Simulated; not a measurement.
Reactions of C2H6GeS (`C[C](=S)[GeH3]`).

Computed with an electronic-structure code on PBE0-D4/def2-TZVP structures; ΔE is electronic, products minus reactants. CCSD(T)/CBS is the MP2 limit (def2-TZVPP, def2-QZVPP) plus CCSD(T) − MP2 in def2-TZVPP, frozen cores. This one scheme is used for every species. Functionals use def2-TZVPP. B3LYP here is the variant with VWN-RPA as its local correlation; programs differ in this. def2 core potentials past Kr. For Br, Ge, Se, Te outer-core shells are correlated without core-valence functions, which leaves a few kJ/mol of doubt a bond. Scalar relativity is left out up to krypton. One conformer a species, not always the lowest.

```json
{"reaction": "`C[C](=S)[GeH3]` + `ClCBr` → `Cl[CH]([GeH3])Br` + `CC=S`", "HF/CBS(def2) (kJ/mol)": "4", "ωB97X-V (kJ/mol)": "3", "B3LYP-D4 (kJ/mol)": "5", "MP2/CBS(def2) (kJ/mol)": "2"}
{"reaction": "`C[C](=S)[GeH3]` + HCl → `[Cl][GeH3]` + `CC=S`", "HF/CBS(def2) (kJ/mol)": "-115", "ωB97X-V (kJ/mol)": "-91", "B3LYP-D4 (kJ/mol)": "-88", "MP2/CBS(def2) (kJ/mol)": "-79"}
{"reaction": "`C[C](=S)[GeH3]` + `C#CC` → `CC#[C][GeH3]` + `CC=S`", "HF/CBS(def2) (kJ/mol)": "-50", "ωB97X-V (kJ/mol)": "-36", "B3LYP-D4 (kJ/mol)": "-33", "MP2/CBS(def2) (kJ/mol)": "-31"}
{"reaction": "`C[C](=S)[GeH3]` + `C=C[Si](N)(O)Cl` → `C=C[Si](N)(Cl)OC` + `S=[CH][GeH3]`", "HF/CBS(def2) (kJ/mol)": "63", "ωB97X-V (kJ/mol)": "71", "B3LYP-D4 (kJ/mol)": "71", "MP2/CBS(def2) (kJ/mol)": "86"}
{"reaction": "`C[C](=S)[GeH3]` + `C1=CN1` → `[GeH3][N]1C=C1` + `CC=S`", "HF/CBS(def2) (kJ/mol)": "-9", "ωB97X-V (kJ/mol)": "-1", "B3LYP-D4 (kJ/mol)": "-3", "MP2/CBS(def2) (kJ/mol)": "1"}
{"reaction": "`C[C](=S)[GeH3]` + `[GeH3][TeH]` → `[GeH3][Te][GeH3]` + `CC=S`", "HF/CBS(def2) (kJ/mol)": "-95", "ωB97X-V (kJ/mol)": "-84", "B3LYP-D4 (kJ/mol)": "-86", "MP2/CBS(def2) (kJ/mol)": "-89"}
{"reaction": "`C[C](=S)[GeH3]` + SiH₄ → `CC([SiH3])=S` + GeH₄", "HF/CBS(def2) (kJ/mol)": "-9", "ωB97X-V (kJ/mol)": "-8", "B3LYP-D4 (kJ/mol)": "-9", "MP2/CBS(def2) (kJ/mol)": "-4"}
{"reaction": "`C[C](=S)[GeH3]` + `N[Si](N)(F)F` → `CN[Si](N)(F)F` + `S=[CH][GeH3]`", "HF/CBS(def2) (kJ/mol)": "56", "ωB97X-V (kJ/mol)": "61", "B3LYP-D4 (kJ/mol)": "62", "MP2/CBS(def2) (kJ/mol)": "73"}
{"reaction": "`C[C](=S)[GeH3]` + `CN[SiH2]F` → `C[N]([GeH3])[SiH2]F` + `CC=S`", "HF/CBS(def2) (kJ/mol)": "-30", "ωB97X-V (kJ/mol)": "-24", "B3LYP-D4 (kJ/mol)": "-21", "MP2/CBS(def2) (kJ/mol)": "-21"}
{"reaction": "`C[C](=S)[GeH3]` + H₂Se → `CC(=S)[SeH]` + GeH₄", "HF/CBS(def2) (kJ/mol)": "6", "ωB97X-V (kJ/mol)": "-2", "B3LYP-D4 (kJ/mol)": "-9", "MP2/CBS(def2) (kJ/mol)": "-6"}
```

(1) Give the CCSD(T)/CBS values in the same order. (Estimate.)

Largest T1 diagnostic: 0.016, for `CC=S`.

Answers

(1) The program gave: 2, -81, -32, 77, 2, -84, -6, 65, -22, 1 kJ/mol.

Wall-clock times of runs on species here (2 to 15 atoms): PBE0-D4/def2-TZVPP single point (24 runs), 0.2 to 12 s each on 2 to 4 threads, plus one NVIDIA H100 GPU for 3 of the runs; wB97X-V/def2-TZVPP single point (24 runs), 0.6 to 24 s each on 2 to 4 threads, plus one NVIDIA H100 GPU for 3 of the runs; MP2/def2-QZVPP single point (19 runs), 4.1 to 60 s each on 2 to 4 threads, plus one NVIDIA H100 GPU for 3 of the runs; PBE0-D4/def2-TZVP vibrational analysis (18 runs), 1.5 s to 6.4 min each on 2 to 4 threads, plus one NVIDIA H100 GPU for one of the runs. They ran on various AMD EPYC, Arm Neoverse and Intel Xeon processors (where recorded). Some hosts and some GPUs were shared, and the program was a development build.
